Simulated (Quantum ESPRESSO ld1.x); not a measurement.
Values are calculated unless marked as measured or tabulated.
Md25+, 76 electrons, occupied as [Xe] 4f14 5d6 6s2 (not the ground configuration). Code: ld1.x of Quantum ESPRESSO 7.5. Model: Dirac Kohn-Sham, BLYP, spin-unpolarised, spherical densities, point nucleus; open shells are shared between the two j in proportion to 2j + 1.

Spin-orbit splittings of the eigenvalues, e(l+1/2) - e(l-1/2), with zeta = 2 splitting/(2l+1) and mean radii in bohr:

shell,occ.,splitting (eV),zeta (eV),<r> j=l-1/2,<r> j=l+1/2
2p,6,6171,4114,0.03875,0.05031
3p,6,1459,972.3,0.1187,0.1393
3d,10,277.4,111.0,0.1195,0.1253
4p,6,401.5,267.7,0.2701,0.3087
4d,10,71.13,28.45,0.3015,0.3123
4f,14,20.14,5.754,0.2930,0.2980
5p,6,117.8,78.52,0.5491,0.6140
5d,6,19.88,7.951,0.6426,0.6601

The calculation behind this took 0.79 s on one thread of Intel Xeon at 2.6 GHz. The host was shared with other jobs, which can slow a run.
